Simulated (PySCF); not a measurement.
The PySCF input:
```python
from pyscf import gto, scf, dft

mol = gto.M(
    atom='''
C     1.18853712   -0.42423795   -0.00475233
C     0.11863727    0.59050040   -0.00356732
N    -1.21229979   -0.05001142    0.00719856
H     1.48344962   -0.89295660    0.91586697
H     1.45611355   -0.91757714   -0.92112399
H     0.15672993    1.21860401   -0.89696538
H     0.16753083    1.22769330    0.88264099
H    -1.30480657   -0.63928977    0.82914715
H    -1.31596525   -0.64396854   -0.81003784
''',
    basis='3-21g',
    spin=1,
    verbose=4,
)

mf = dft.UKS(mol)
mf.xc = 'b3lyp'
mf.kernel()
mf.analyze()
```

What does this run give for the total energy, HOMO energy, dipole moment, number of basis functions?


| Item | Value |
|---|---|
| total energy | -133.7561 Eh |
| HOMO energy | -5.08 eV |
| dipole moment | 1.28 D |
| number of basis functions | 39 |

These values belong to the state on which the SCF converged, which isn't shown to be the lowest.
